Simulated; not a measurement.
Born–Oppenheimer molecular dynamics of GeH4OSSn (8 atoms, charge 0, multiplicity 1). It starts at the highest image of a converged band. Of that band: Neighbouring images differ by up to 1.5 eV, so the band resolves the path poorly. A vibrational analysis at the climbing image gives one clearly imaginary mode, 1517i cm⁻¹: a first-order saddle point.

Level of theory: RHF/def2-mTZVP.

```yaml
ensemble: NVE (velocity Verlet)
time_step: 0.5 fs
steps_asked: 200
starting_velocities_drawn_for: 100 K
seed: 7666
```

Frames 1 fs apart, positions in Å, forces in eV/Å.

Velocities at 75.0 fs (Å/ps):

```
O -8.58 -5.26 -5.39
Ge 1.21 1.50 2.25
S 0.85 4.25 -5.24
Sn -0.21 -1.14 0.64
H 46.44 30.62 -37.94
H -3.14 -57.61 24.73
H 14.22 -3.02 18.41
H -11.10 5.00 9.14
```

```xyz
8
Properties=species:S:1:pos:R:3:forces:R:3 time_fs=75.0 energy_less_start_eV=-0.634 T=918
O -0.092 -0.443 1.305 -0.74 -0.83 -3.08
Ge 0.717 1.112 0.874 -2.03 0.75 7.11
S 0.160 1.255 -1.113 -0.01 -1.04 -3.46
Sn -0.650 -1.095 -0.572 0.36 0.99 2.11
H 1.454 0.883 2.284 1.66 0.49 -1.65
H -0.117 2.384 1.508 0.59 -0.69 -0.72
H 0.321 -2.388 -1.130 -0.13 0.23 -0.06
H -2.347 -1.340 -0.629 0.30 0.10 -0.25
8
Properties=species:S:1:pos:R:3:forces:R:3 time_fs=76.0 energy_less_start_eV=-0.878 T=1232
O -0.101 -0.449 1.299 -0.50 -0.60 -2.91
Ge 0.718 1.114 0.877 -2.04 0.28 6.58
S 0.160 1.259 -1.118 0.02 -1.06 -3.23
Sn -0.651 -1.096 -0.571 0.27 0.98 2.05
H 1.508 0.915 2.238 1.66 0.34 -1.52
H -0.117 2.324 1.529 0.35 -0.30 -0.61
H 0.335 -2.389 -1.112 -0.18 0.26 -0.08
H -2.356 -1.335 -0.622 0.42 0.09 -0.27
8
Properties=species:S:1:pos:R:3:forces:R:3 time_fs=77.0 energy_less_start_eV=-1.146 T=1577
O -0.110 -0.455 1.291 -0.24 -0.37 -2.69
Ge 0.719 1.115 0.880 -1.96 -0.27 5.86
S 0.161 1.263 -1.125 0.06 -1.08 -2.98
Sn -0.651 -1.097 -0.570 0.22 1.00 1.95
H 1.578 0.952 2.178 1.63 0.20 -1.36
H -0.115 2.260 1.544 0.03 0.19 -0.39
H 0.347 -2.389 -1.095 -0.21 0.25 -0.11
H -2.362 -1.328 -0.616 0.48 0.08 -0.29
8
Properties=species:S:1:pos:R:3:forces:R:3 time_fs=78.0 energy_less_start_eV=-1.414 T=1923
O -0.120 -0.461 1.281 0.04 -0.12 -2.40
Ge 0.719 1.117 0.885 -1.76 -0.89 5.01
S 0.162 1.266 -1.133 0.08 -1.10 -2.69
Sn -0.651 -1.098 -0.569 0.20 1.04 1.80
H 1.664 0.990 2.104 1.53 0.08 -1.23
H -0.112 2.199 1.556 -0.35 0.73 -0.05
H 0.357 -2.386 -1.079 -0.22 0.22 -0.15
H -2.363 -1.321 -0.614 0.48 0.05 -0.30
8
Properties=species:S:1:pos:R:3:forces:R:3 time_fs=79.0 energy_less_start_eV=-1.670 T=2253
O -0.129 -0.467 1.270 0.34 0.13 -2.06
Ge 0.720 1.119 0.890 -1.44 -1.48 4.17
S 0.163 1.270 -1.141 0.09 -1.13 -2.37
Sn -0.651 -1.099 -0.568 0.20 1.09 1.60
H 1.764 1.028 2.019 1.29 -0.01 -1.17
H -0.112 2.144 1.568 -0.71 1.21 0.32
H 0.364 -2.381 -1.064 -0.20 0.17 -0.18
H -2.359 -1.313 -0.614 0.42 0.02 -0.30
8
Properties=species:S:1:pos:R:3:forces:R:3 time_fs=80.0 energy_less_start_eV=-1.913 T=2566
O -0.138 -0.473 1.258 0.64 0.38 -1.66
Ge 0.720 1.120 0.895 -1.02 -1.89 3.46
S 0.164 1.272 -1.150 0.09 -1.15 -2.04
Sn -0.651 -1.100 -0.567 0.23 1.16 1.34
H 1.877 1.067 1.923 0.83 -0.07 -1.21
H -0.119 2.102 1.583 -0.90 1.49 0.64
H 0.370 -2.374 -1.051 -0.17 0.10 -0.22
H -2.352 -1.306 -0.617 0.30 -0.01 -0.31
8
Properties=species:S:1:pos:R:3:forces:R:3 time_fs=81.0 energy_less_start_eV=-2.134 T=2849
O -0.146 -0.479 1.244 0.94 0.63 -1.22
Ge 0.720 1.121 0.901 -0.62 -2.00 2.95
S 0.165 1.275 -1.160 0.08 -1.18 -1.69
Sn -0.651 -1.100 -0.565 0.28 1.22 1.02
H 1.997 1.105 1.815 0.15 -0.11 -1.27
H -0.135 2.072 1.603 -0.83 1.48 0.78
H 0.374 -2.366 -1.040 -0.12 0.01 -0.26
H -2.341 -1.298 -0.623 0.13 -0.05 -0.30
8
Properties=species:S:1:pos:R:3:forces:R:3 time_fs=82.0 energy_less_start_eV=-2.298 T=3060
O -0.154 -0.484 1.230 1.22 0.88 -0.73
Ge 0.720 1.121 0.908 -0.33 -1.81 2.58
S 0.166 1.277 -1.170 0.04 -1.20 -1.34
Sn -0.651 -1.101 -0.564 0.34 1.26 0.64
H 2.119 1.142 1.695 -0.66 -0.16 -1.26
H -0.158 2.058 1.631 -0.49 1.19 0.71
H 0.378 -2.359 -1.031 -0.07 -0.07 -0.29
H -2.329 -1.291 -0.632 -0.06 -0.09 -0.30
8
Properties=species:S:1:pos:R:3:forces:R:3 time_fs=83.0 energy_less_start_eV=-2.366 T=3147
O -0.162 -0.489 1.216 1.48 1.13 -0.21
Ge 0.720 1.122 0.915 -0.16 -1.43 2.23
S 0.167 1.279 -1.181 0.00 -1.22 -0.99
Sn -0.651 -1.101 -0.562 0.39 1.28 0.21
H 2.234 1.178 1.563 -1.46 -0.23 -1.10
H -0.186 2.054 1.666 0.01 0.75 0.48
H 0.380 -2.352 -1.026 -0.02 -0.15 -0.32
H -2.318 -1.284 -0.644 -0.24 -0.13 -0.29
8
Properties=species:S:1:pos:R:3:forces:R:3 time_fs=84.0 energy_less_start_eV=-2.321 T=3090
O -0.168 -0.493 1.201 1.71 1.38 0.34
Ge 0.719 1.122 0.922 -0.11 -1.02 1.80
S 0.168 1.280 -1.192 -0.05 -1.24 -0.66
Sn -0.652 -1.102 -0.560 0.41 1.26 -0.27
H 2.336 1.211 1.421 -2.12 -0.30 -0.79
H -0.214 2.058 1.705 0.54 0.28 0.18
H 0.382 -2.346 -1.023 0.01 -0.20 -0.33
H -2.309 -1.279 -0.659 -0.39 -0.16 -0.28
8
Properties=species:S:1:pos:R:3:forces:R:3 time_fs=85.0 energy_less_start_eV=-2.184 T=2914
O -0.173 -0.497 1.187 1.91 1.60 0.91
Ge 0.719 1.122 0.929 -0.11 -0.65 1.27
S 0.169 1.281 -1.203 -0.12 -1.26 -0.34
Sn -0.651 -1.102 -0.559 0.39 1.20 -0.79
H 2.417 1.241 1.270 -2.60 -0.38 -0.38
H -0.237 2.064 1.746 0.98 -0.10 -0.09
H 0.385 -2.342 -1.024 0.02 -0.23 -0.32
H -2.304 -1.276 -0.676 -0.46 -0.18 -0.26
8
Properties=species:S:1:pos:R:3:forces:R:3 time_fs=86.0 energy_less_start_eV=-1.999 T=2677
O -0.178 -0.499 1.173 2.08 1.80 1.47
Ge 0.719 1.122 0.937 -0.15 -0.38 0.66
S 0.170 1.282 -1.214 -0.20 -1.28 -0.06
Sn -0.651 -1.102 -0.557 0.30 1.10 -1.34
H 2.473 1.268 1.117 -2.87 -0.45 0.09
H -0.250 2.069 1.786 1.28 -0.38 -0.30
H 0.387 -2.340 -1.027 0.00 -0.22 -0.30
H -2.303 -1.274 -0.696 -0.46 -0.19 -0.22
```

Of the whole run (100 fs, mean temperature of the second half 2030 K): The conserved energy stayed within 0.34 meV per atom of its start (net change -0.34 meV per atom), so the integration is sound. The system heated up, since it started high on the potential surface and ran downhill. A run of 0.1 ps of so small a system gives no equilibrium averages. The orbitals stay closed-shell, which can raise the energy where a bond breaks towards radicals; this wasn't checked here.

The run took 12 min on 2 threads of Arm Neoverse V1, with other jobs on the host, peak memory 0.36 GiB.
